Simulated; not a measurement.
A set of 12 reactions (redistribution), with CCSD(T)/CBS values in kJ/mol:

```csv
reaction,ΔE
`CCB(N)S` + `[SH][GeH2][Cl]` → `NB(S)S` + `C[CH2][GeH2][Cl]`,0.0
`C=CO[SiH2]C` + `C[NH][Al]([F])[Cl]` → `C=CO[SiH2]F` + `C[NH][Al]([CH3])[Cl]`,31.5
`F[SiH2]OC[SiH3]` + `C#C[SiH](F)F` → `F[SiH2][SiH](F)F` + `C#COC[SiH3]`,272.3
`F[SiH2]OC[SiH3]` + `[AlH2][SiH2]Cl` → `F[SiH2][AlH2]` + `[SiH3]CO[SiH2]Cl`,17.2
`[NH2][GeH2][SiH2]F` + `C[SiH](N)CN` → `C[SiH](N)[GeH2][NH2]` + `NC[SiH2]F`,-9.3
`OB1CC1` + `[NH2][Zr]([Cl])([Cl])[Cl]` → `ClB1CC1` + `[NH2][Zr]([OH])([Cl])[Cl]`,61.7
`[NH2][GeH2][SiH2]F` + `O[SiH](Cl)CCl` → `O[SiH](Cl)[SiH2]F` + `[NH2][GeH2][CH2]Cl`,33.9
`[AlH2][BH][Al]([Cl])[Br]` + `OCO[SiH3]` → `[SiH3][O][Al]([Cl])[Br]` + `OC[BH][AlH2]`,-205.8
`CBB(C)F` + `C[SiH2]C(N)F` → `CB(F)C(N)F` + `CB[SiH2]C`,-14.2
`O[SiH2][SiH](F)S` + `C[SiH](O)O[SiH3]` → `C[SiH](O)O[SiH2]O` + `F[SiH]([SiH3])S`,-38.3
`C=CO[SiH2]C` + `F[SiH2][SiH](Cl)Cl` → `C[SiH2][SiH](Cl)Cl` + `C=CO[SiH2]F`,-29.2
`BN[SiH2]O` + `BC[SiH2]Cl` → `BC[SiH2]O` + `BN[SiH2]Cl`,9.0
```

Program: an electronic-structure code. Geometries: PBE0-D4/def2-TZVP. ΔE: electronic, gas phase. CCSD(T)/CBS adds triple-zeta CCSD(T) − MP2 to the extrapolated MP2 energy (def2 sets, frozen cores). This one scheme is used for every species. Functionals use def2-TZVPP. Elements past krypton have def2 core potentials. For Br, Ge, Zr outer-core shells are correlated without core-valence functions, which leaves a few kJ/mol of doubt a bond. Scalar relativity is left out up to krypton. One conformer a species, not always the lowest.

Give the mean, mean absolute and largest difference (level minus CCSD(T)/CBS, kJ/mol) for: ωB97X-V, ωB97M-V, r2SCAN, PBE0, MP2/def2-TZVPP, SCS-MP2/def2-TZVPP, CCSD/def2-TZVPP, CCSD(T)/def2-TZVPP, HF/def2-QZVPP, MP2/def2-QZVPP, SCS-MP2/def2-QZVPP, HF/CBS(def2), MP2/CBS(def2), CCSD/CBS(def2). (Estimate.)

The program gave:
```tsv
level	mean	mean absolute	largest
ωB97X-V	-1.2	3.5	-21.8
ωB97M-V	-0.1	2.1	-8.4
r2SCAN	-0.8	3.3	-19.5
PBE0	-1.5	5.4	-35.6
MP2/def2-TZVPP	-0.1	2.3	10.6
SCS-MP2/def2-TZVPP	0.2	1.9	9.3
CCSD/def2-TZVPP	0.0	1.0	-2.7
CCSD(T)/def2-TZVPP	-0.1	1.2	4.2
HF/def2-QZVPP	2.2	4.5	10.6
MP2/def2-QZVPP	0.1	2.8	11.9
SCS-MP2/def2-QZVPP	0.3	2.3	10.8
HF/CBS(def2)	2.2	4.6	10.9
MP2/CBS(def2)	0.0	3.0	-12.3
CCSD/CBS(def2)	0.1	0.8	-3.0
```

The largest T1 diagnostic in the set is 0.016, for `[NH2][Zr]([OH])([Cl])[Cl]` (customary mark 0.02).

CCSD(T)/CBS is a level of theory with its own doubt, and the functionals carry their triple-zeta basis error, so these figures describe this set and don't rank the functionals.

Wall-clock times of runs on species here (6 to 15 atoms): PBE0-D4/def2-TZVPP single point (44 runs), 0.95 to 23 s each on 2 to 4 threads, plus one NVIDIA H100 GPU for 4 of the runs; wB97M-V/def2-TZVPP single point (44 runs), 3.4 to 32 s each on 2 to 4 threads, plus one NVIDIA H100 GPU for 4 of the runs; MP2/def2-QZVPP single point (43 runs), 5.5 to 53 s each on 2 to 4 threads, plus one NVIDIA H100 GPU for 5 of the runs; PBE0-D4/def2-TZVP vibrational analysis (28 runs), 37 s to 5.7 min each on 2 to 4 threads, plus one NVIDIA H100 GPU for one of the runs. They ran on various AMD EPYC, Arm Neoverse and Intel Xeon processors (where recorded). Some hosts and some GPUs were shared with other jobs. The program was a development build.
